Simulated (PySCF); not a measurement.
Correlation energy of Ta²⁺ (tantalum, charge +2)

[Xe] 4f14 5d3, high-spin 4F determinant. Calculation: PySCF 2.14, in aug-cc-pwCVTZ-PP with ECP60MDF (8s8p7d4f3g, 122 functions); a scalar-relativistic core potential. Frozen: 5s2 5p6; 3 electrons correlated.

```json
{"level": "CCSD", "correlation energy (mhartree)": "-17.95"}
{"level": "(T)", "correlation energy (mhartree)": "-0.11"}
{"level": "CCSD(T)", "correlation energy (mhartree)": "-18.06"}
```

Diagnostics: T1 = 0.0011, D1 = 0.0015, largest double amplitude 0.017.

Q: Is a single reference adequate?

A: Yes, within this model without spin-orbit coupling: T1 lies below 0.03 and no double amplitude reaches 0.07.

The PySCF run behind this took 38 s on 2 threads of Arm Neoverse V2. The host was shared with other jobs. Work shared with other runs, such as the integrals, isn't counted.
